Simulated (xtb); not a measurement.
H$_{3}$Ga, singlet, geometry from GFN2-xTB (such geometries of metal compounds can be far from the true shape).

The xtb input:
```
$ xtb mol.xyz --gfn 2 --json

# file mol.xyz
4

Ga     0.00000000    -0.00000000     0.00000000
H      0.66218224    -0.42756453     1.35383279
H     -0.30059287     1.51137788    -0.28202977
H     -0.36158937    -1.08381336    -1.07180302
```

Q: What does this run give for the HOMO-LUMO gap, dipole moment?

A: 
```
Quantity        Result
-------------  -------
HOMO-LUMO gap  5.69 eV
dipole moment   0.00 D
```
